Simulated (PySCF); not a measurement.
HO2Si, SMILES O=[Si]=[OH+], charge +1. Heavy atoms are numbered as in [O:1]=[Si:2]=[OH+:3]. Hydrogens are named by the atom that carries them.

Geometry optimised at B3LYP-D3(BJ)/def2-TZVP. The isomer is the one that the SMILES or the coordinates give; other isomers of the formula were not compared.

Calculation: r2SCAN/def2-TZVPD (PySCF).

Atomic charges (e), one atom of each kind:

| atom | IAO | meta-Löwdin |
|---|---|---|
| O1 | [?] | -0.54 |
| Si2 | [?] | 1.70 |
| O3 (OH) | [?] | -0.62 |
| H on O3 | [?] | 0.46 |

Some entries are withheld; supply them. (An estimate is asked for; the answer gives what the named calculation found.)


- O1, IAO: -0.59
- Si2, IAO: 1.79
- O3 (OH), IAO: -0.69
- H on O3, IAO: 0.48
